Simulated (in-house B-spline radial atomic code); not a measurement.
The outermost shell (largest non-relativistic mean radius) with and without relativity; Dirac values are averaged over j. Computed with an all-electron radial atomic-structure program (B-spline basis): non-relativistic Hartree-Fock and Dirac-Hartree-Fock, averages of the configuration (point nuclei without relativity, finite nuclei with it).

For ions that NIST doesn't list, the configuration is carried over from the isoelectronic series.

```csv
ion,configuration,outermost shell,radius non-relativistic (bohr),radius Dirac (bohr),radius change (%),level non-relativistic (eV),level Dirac (eV),spin-orbit splitting (eV)
Rg4+,[Rn] 5f14 6d5 7s2,7s,2.5769,2.1188,-17.78,-41.967,-52.383,-
Cn4+,[Rn] 5f14 6d6 7s2,7s,2.5322,2.0629,-18.534,-42.754,-54.095,-
Fl4+,[Rn] 5f14 6d9 7s1,7s,2.5,1.9739,-21.045,-43.087,-57.021,-
Mc4+,[Rn] 5f14 6d10 7s1,?,?,?,?,?,?,?
Lv4+,[Rn] 5f14 6d10 7s2,?,?,?,?,?,?,?
Ts4+,[Rn] 5f14 6d10 7s2 7p1,7p,2.5326,2.3336,-7.8598,-41.475,-44.878,12.135
Og4+,[Rn] 5f14 6d10 7s2 7p2,7p,2.4347,2.2462,-7.7418,-43.763,-47.431,14.022
```

Q: Fill in the row of Mc4+.

A: outermost shell: 7s; radius non-relativistic (bohr): 2.4617; radius Dirac (bohr): 1.924; radius change (%): -21.84; level non-relativistic (eV): -43.788; level Dirac (eV): -58.832.

Q: Fill in the row of Lv4+.

A: outermost shell: 7s; radius non-relativistic (bohr): 2.377; radius Dirac (bohr): 1.8628; radius change (%): -21.632; level non-relativistic (eV): -45.700; level Dirac (eV): -61.267.

Timing: 14 timed runs behind this took 0.12 to 2.3 s of wall time each (median 0.95 s), on one thread (processor not recorded).
